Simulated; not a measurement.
Input (r2SCAN/def2-TZVPD):

Input:
```yaml
crystal:
  periodic: [false, false, false]
  atoms:
    - {symbol: S, position_ang: [-1.27126078, -0.27002223, -0.00852405]}
    - {symbol: S, position_ang: [0.62485943, -0.25329308, 0.00830410]}
    - {symbol: O, position_ang: [1.29280268, 1.04663060, 0.00043989]}
basis:
  gaussian:
    orbitals: def2-TZVPD
hamiltonian:
  xc: {name: r2SCAN}
output: {forces: true}
```

Output:

```
Functional definition: r2SCAN
integrals: 0.05 GiB planned
770 factors; their error is unknown
mean field: 0.39 GiB planned
mean field evaluation 1: about -23710.7991 eV, gradient 5.8e1 eV
mean field evaluation 2: about -23628.5095 eV, gradient 1.8e2 eV
mean field evaluation 4: about -23713.1708 eV, gradient 3.3e1 eV
mean field evaluation 8: about -23716.5333 eV, gradient 1.7e-1 eV
mean field evaluation 16: about -23716.5216 eV, gradient 6.2e-5 eV
mean field -23716.52164850 eV, -871.5660949466 hartree, gradient 4.7e-6 eV, S^2 0.000000; 0 other end points of the search recorded, 0 dependent functions left out
the calculation of the forces begins
reference -23716.52166667 eV, -871.5660956144 hartree; 20, 20 occupied and 112, 112 virtual orbitals, 770 factors
Total energy: -23716.52166667 eV, -871.5660956144 hartree
Atom 0 at    -1.271261    -0.270022    -0.008524 Å, force     0.125593    -0.028899     0.001434 eV/Å
Atom 1 at     0.624859    -0.253293     0.008304 Å, force    -0.242735    -0.113893    -0.000963 eV/Å
Atom 2 at     1.292803     1.046631     0.000440 Å, force     0.117141     0.142792    -0.000471 eV/Å
Dipole moment:    -0.069422    -0.272883     0.002286 e Å
```
